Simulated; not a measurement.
Pb80+, configuration [He]. Method: scalar-relativistic Kohn-Sham, LB94 model potential, spin-polarised, spherical densities, finite nucleus; Fermi nuclear charge, rms radius 5.5012 fm; computed with a radial shooting solver on a logarithmic mesh with Libxc functionals.

Radial electron density D(r) = 4 pi r^2 rho(r):

```
   r/bohr * D(r) (the largest magnitude, 97.5, reaches the edge; | marks zero)
  0.00156 |          *
 0.001717 |            *
 0.001875 |             *
 0.002064 |               *
 0.002272 |                 *
 0.002481 |                   *
 0.002731 |                      *
 0.003006 |                        *
 0.003283 |                           *
 0.003613 |                              *
 0.003977 |                                 *
 0.004343 |                                   *
 0.004781 |                                       *
 0.005263 |                                          *
 0.005747 |                                            *
 0.006326 |                                               *
 0.006963 |                                                  *
 0.007604 |                                                   *
  0.00837 |                                                     *
 0.009213 |                                                      *
  0.01006 |                                                      *
  0.01107 |                                                     *
  0.01219 |                                                    *
  0.01342 |                                                 *
  0.01465 |                                               *
  0.01613 |                                           *
  0.01775 |                                      *
  0.01939 |                                 *
  0.02134 |                            *
  0.02349 |                       *
  0.02565 |                  *
  0.02824 |              *
  0.03108 |          *
  0.03394 |       *
  0.03736 |    *
  0.04113 |  *
  0.04491 | *
  0.04943 |*
  0.05441 |*
  0.05942 *
  0.06541 *
    0.072 *
  0.07862 *
  0.08654 *
  0.09526 *
   0.1049 *
   0.1145 *
```

D(r) has 1 maximum, at r = 0.00982 bohr.

The calculation behind this took 0.03 s of wall time on one thread (processor not recorded).
